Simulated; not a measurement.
Reactions of `C[SiH]1[SiH2][Se]1`.

Gas-phase electronic energies from the program, PBE0-D4/def2-TZVP geometries. CCSD(T)/CBS adds triple-zeta CCSD(T) − MP2 to the extrapolated MP2 energy (def2 sets, frozen cores). This one scheme is used for every species, atoms too. Open shells (•) are unrestricted, without spin–orbit coupling. Spin–orbit coupling would lower the free atoms: a little for C, Si; clearly for Se. Bonds to Ge, Se are less sure, by a few kJ/mol each and by 10 to 20 or more in all where they break to atoms, as the def2 sets lack core-valence functions. Scalar relativity is left out up to krypton. Each species was taken in one conformer, which may not be the lowest.

```json
{"reaction": "`C[SiH]1[SiH2][Se]1` + `C=C1C=C1O` → `C=C1C=C1OC` + `[SiH2]1[SiH2][Se]1`", "HF/CBS(def2) (kJ/mol)": "75", "CCSD(T)/CBS(def2) (kJ/mol)": "90"}
{"reaction": "`C[SiH]1[SiH2][Se]1` → `[SiH3][SiH]1C[Se]1`", "HF/CBS(def2) (kJ/mol)": "115", "CCSD(T)/CBS(def2) (kJ/mol)": "117"}
{"reaction": "`C[SiH]1[SiH2][Se]1` → C• + 6 H• + Se• + 2 Si•", "HF/CBS(def2) (kJ/mol)": "2433", "CCSD(T)/CBS(def2) (kJ/mol)": "3290"}
{"reaction": "`C[SiH]1[SiH2][Se]1` + H–F → `F[SiH]1[SiH2][Se]1` + CH₄", "HF/CBS(def2) (kJ/mol)": "-147", "CCSD(T)/CBS(def2) (kJ/mol)": "-122"}
{"reaction": "`C[SiH]1[SiH2][Se]1` + `[OH][Ge][OH]` → `C[O][Ge][OH]` + `[SiH2]1[SiH2][Se]1`", "HF/CBS(def2) (kJ/mol)": "83", "CCSD(T)/CBS(def2) (kJ/mol)": "95"}
{"reaction": "`C[SiH]1[SiH2][Se]1` → `[CH2]` (triplet) + `[SiH2]1[SiH2][Se]1`", "HF/CBS(def2) (kJ/mol)": "330", "CCSD(T)/CBS(def2) (kJ/mol)": "482"}
{"reaction": "`C[SiH]1[SiH2][Se]1` + `B[O][GeH3]` → `[SiH2]1[SiH2][Se]1` + `B[O][GeH2][CH3]`", "HF/CBS(def2) (kJ/mol)": "9", "CCSD(T)/CBS(def2) (kJ/mol)": "7"}
{"reaction": "`C[SiH]1[SiH2][Se]1` → `C1[SiH2][SiH2][Se]1`", "HF/CBS(def2) (kJ/mol)": "77", "CCSD(T)/CBS(def2) (kJ/mol)": "80"}
{"reaction": "`C[SiH]1[SiH2][Se]1` + H₂ → `[SiH2]1[SiH2][Se]1` + CH₄", "HF/CBS(def2) (kJ/mol)": "-45", "CCSD(T)/CBS(def2) (kJ/mol)": "-21"}
{"reaction": "`C[SiH]1[SiH2][Se]1` + `CF` → `FC[SiH]1[SiH2][Se]1` + CH₄", "HF/CBS(def2) (kJ/mol)": "22", "CCSD(T)/CBS(def2) (kJ/mol)": "17"}
```

Largest T1 diagnostic: 0.015, for `C[O][Ge][OH]`.

Wall-clock times of runs on species here (2 to 12 atoms): PBE0-D4/def2-TZVP vibrational analysis (10 runs), 0.15 s to 6 min each on 2 threads; PBE0-D4/def2-TZVP relaxation (17 runs), 0.15 s to 3.4 min each on 2 to 4 threads. They ran on various AMD EPYC, Arm Neoverse and Intel Xeon processors (where recorded). Some hosts were shared, so the times are rough. The program was a development build.
